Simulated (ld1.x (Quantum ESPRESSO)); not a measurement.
## actinium (Ac) TM: all-electron and pseudo phase curves

```
Element                 : Ac (Z = 89)
Generator               : ld1.x (Quantum ESPRESSO) 7.5
Type                    : norm-conserving Troullier–Martins (Kleinman–Bylander form)
Functional              : Wu–Cohen
Relativity              : scalar-relativistic
Frozen core             : [Rn]
Valence charge          : 3
Reference configuration : 6d1 7s2 7p0
Partial waves           : 7s (bound): rc 2.85 bohr; 7p (bound, empty): rc 4.00 bohr; 5f channel at 3.38 Ry: rc 3.45 bohr; 6d (bound): rc 4.20 bohr
Local potential         : the d channel
Core correction         : a·sin(br)/r model core inside 2.70 bohr
```

The phase is arctan(r·u′/u) with u = r·R(r), unwrapped; energies in Ry, scanned from -2 to 5 Ry. A pole is an energy at which the radial function vanishes at the test radius. The pseudo phase is shifted by a multiple of π to meet the all-electron one at the reference energy, and phase errors are pseudo minus all-electron; the curves can meet again beyond the range given. Levels narrower than the energy grid can be missing from the lists of poles.

| channel | radius (bohr) | reference energy (Ry) | poles, all-electron | poles, pseudo | unbroken range about the reference energy with phases within 0.05 rad | phase error 1 Ry above the reference energy (rad) |
| --- | --- | --- | --- | --- | --- | --- |
| s | 4.56 | -0.29 | 0.27, 3.29 | -0.48, 0.33, 3.65 | -0.4 to 0.9 | +0.036 |
| p | 4.56 | -0.08 | -1.46, 1.01, 4.33 | 0.09, 1.27, 3.89 | -1.4 to 0.0 | -3.083 |
| d | 4.56 | -0.17 | 0.06, 2.31 | 0.06, 2.22 | below 0.9 | -0.028 |
| f | 4.56 | 3.38 | 0.05, 1.65, 4.37 | 0.58, 2.74, 4.41 | above 3.1 | +0.004 |

Note: ghost state, extra bound levels that the all-electron valence spectrum of the same l lacks: s at -6.7 eV. A true bound ghost makes a file unfit for plane-wave use.

Phases in the s channel:

```json
{"E (Ry)": "-2.00", "all-electron": "1.393", "pseudo": "4.533"}
{"E (Ry)": "-1.52", "all-electron": "1.353", "pseudo": "4.492"}
{"E (Ry)": "-1.04", "all-electron": "1.268", "pseudo": "4.402"}
{"E (Ry)": "-0.56", "all-electron": "0.858", "pseudo": "3.867"}
{"E (Ry)": "-0.08", "all-electron": "-1.341", "pseudo": "-1.329"}
{"E (Ry)": "0.40", "all-electron": "-1.615", "pseudo": "-1.592"}
{"E (Ry)": "0.88", "all-electron": "-1.757", "pseudo": "-1.706"}
{"E (Ry)": "1.36", "all-electron": "-2.135", "pseudo": "-1.877"}
{"E (Ry)": "1.84", "all-electron": "-4.191", "pseudo": "-2.913"}
{"E (Ry)": "2.32", "all-electron": "-4.562", "pseudo": "-4.403"}
{"E (Ry)": "2.80", "all-electron": "-4.658", "pseudo": "-4.597"}
{"E (Ry)": "3.28", "all-electron": "-4.712", "pseudo": "-4.672"}
{"E (Ry)": "3.76", "all-electron": "-4.756", "pseudo": "-4.724"}
{"E (Ry)": "4.24", "all-electron": "-4.808", "pseudo": "-4.785"}
{"E (Ry)": "4.72", "all-electron": "-4.909", "pseudo": "-5.005"}
```

Timing: the run behind this took 2.3 s of wall time on one thread (processor not recorded).
